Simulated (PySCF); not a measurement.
C₂H₆FNSi₂, SMILES [Si@H]1(C=C[Si@@H]1F)N. Heavy atoms are numbered as in [NH2:1][Si@@H:2]1[CH:3]=[CH:4][Si@@H:5]1[F:6]. Hydrogens are named by the atom that carries them.

The structure is a stationary point at B3LYP-D3(BJ)/def2-SVP. The structure was generated by enumeration; whether it is a known compound was not checked. One conformer was computed; it need not be the lowest.

The numbers are results of B3LYP/def2-TZVP in PySCF, not measurements.

ESP charges are fitted to the potential on shells at 1.4 to 2.0 van der Waals radii. Atomic charges (e), one atom of each kind:

| atom | Löwdin | ESP fit | Mulliken | meta-Löwdin | IAO |
|---|---|---|---|---|---|
| N1 (NH2) | -0.26 | -0.91 | -0.62 | -0.73 | … |
| Si2 (SiH) | 0.16 | 0.44 | 0.34 | 0.64 | … |
| C3 (CH) | -0.24 | -0.24 | -0.19 | -0.32 | -0.40 |
| C4 (CH) | -0.25 | -0.14 | -0.23 | -0.33 | … |
| Si5 (SiH) | 0.17 | 0.24 | 0.49 | 0.78 | … |
| F6 | -0.05 | -0.23 | -0.35 | -0.52 | -0.55 |
| H on N1 | 0.16 | 0.36 | 0.23 | 0.24 | 0.27 |
| H on Si2 | -0.04 | -0.10 | -0.06 | -0.11 | -0.14 |
| H on C3 | 0.12 | 0.13 | 0.11 | 0.12 | … |
| H on C4 | 0.12 | 0.12 | 0.11 | 0.12 | 0.15 |
| H on Si5 | -0.05 | -0.06 | -0.07 | -0.12 | -0.15 |

### Question
Complete the blanks. (The exact figures need the calculation; the answer reports its results.)

### Answer

- N1 (NH2), IAO: -0.85
- Si2 (SiH), IAO: 0.77
- C4 (CH), IAO: -0.42
- Si5 (SiH), IAO: 0.90
- H on C3, IAO: 0.14

### Question
Give the Mayer and Wiberg (Löwdin basis) orders of the bonds. (Estimate from the structure and the level; the computed values follow.)

### Answer

```csv
bond,Mayer,Wiberg
N1–Si2,1.14,1.55
Si2–C3,0.87,1.07
C3–C4,1.80,2.03
Si2–Si5,0.91,0.97
C4–Si5,0.96,1.11
Si5–F6,1.02,1.65
```
